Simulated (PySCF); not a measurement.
# Structure elucidation problem

An unknown has the formula C6H11NSi. Its calculated NMR data are:

1H NMR (600 MHz, computed): δ 6.95 (m, 1H), 5.78 (m, 1H), 5.13 (m, 1H), 2.86 (s, 3H), 2.07 (d, 3H), 1.83 (d, 1H), 0.07 (br s, 1H).

13C{1H} NMR (computed): δ 158.7 (CH), 129.7 (CH), 99.7 (CH), 91.9 (C), 31.6 (CH3), 24.2 (CH3).

[PySCF 2.14: structure optimised with GFN2-xTB; σ from GIAO-PBE0/pcSseg-1; no solvent; relativity neglected; single conformer; one averaged value for each set of equivalent atoms]

Scale: 1H, 13C against TMS (reference shieldings calculated alike).

**Question.** Which candidate is it?
A. C#C[Si@H](/C=C\C)NC
B. C[SiH2]C/C=C\CC#N
C. C#C[Si@]1(C)C[C@@H](N)C1
D. C=CCN([SiH3])C1=CC1

**Answer.** A. 

The formula gives 3 degrees of unsaturation (no ring in the answer). 6 carbon signals for 6 carbons: no two carbons are equivalent. Carbon types of the structure: 1 × C, 3 × CH, 2 × CH3, leaving 2 H on heteroatoms. δC 158.7, 129.7: alkene CH; an sp2 carbon of a C=C bond. δC 99.7: terminal alkyne carbon; the triple bond shields along its axis, which puts it between sp3 and sp2 carbons. δC 91.9: alkyne carbon; sp carbons lie upfield of alkene carbons because the cylindrical π system leaves one tensor component strongly shielded. δH 2.86: hydrogen on a methyl carbon bonded to N; its carbon carries N, hence the downfield position. δH 1.83: hydrogen on a terminal alkyne carbon; it lies on the axis of the triple bond, in its shielding cone.

The others: C=CCN([SiH3])C1=CC1 would give 7 signals for carbon-bound and other non-exchanging H, not 6; C#C[Si@]1(C)C[C@@H](N)C1 would give 5 carbon signals, not 6; C[SiH2]C/C=C\CC#N has carbons computed at 140.2, 123.4, 122.8, 18.6, 16.1, -5.7, with a different DEPT pattern.

Exchangeable OH/NH protons stand at their gas-phase positions; hydrogen bonding in a real sample shifts them, mostly to higher δ. Shifts are as computed. Against solution values, carbons near 30 ppm lie about +3 ppm off and those near 130 ppm about +5 ppm. Of 1211 compounds with measured shifts, 218 miss one by over three times the rms of a fit or turn the order of signals round; such compounds aren't used in these exercises. No couplings were computed; multiplicities are counted from neighbouring protons, with m where these are inequivalent, close in shift, in a saturated or five-membered ring or joined by F or P, and br s for small geminal =CH2 splittings.

Timing: 4 timed runs behind this (PBE0/pcSseg-1 NMR shielding; inputs of 19 atoms) took 24 s to 1.8 min of wall time each, on one thread of various AMD EPYC, Arm Neoverse and Intel Xeon processors. The hosts were shared, so the times are rough.
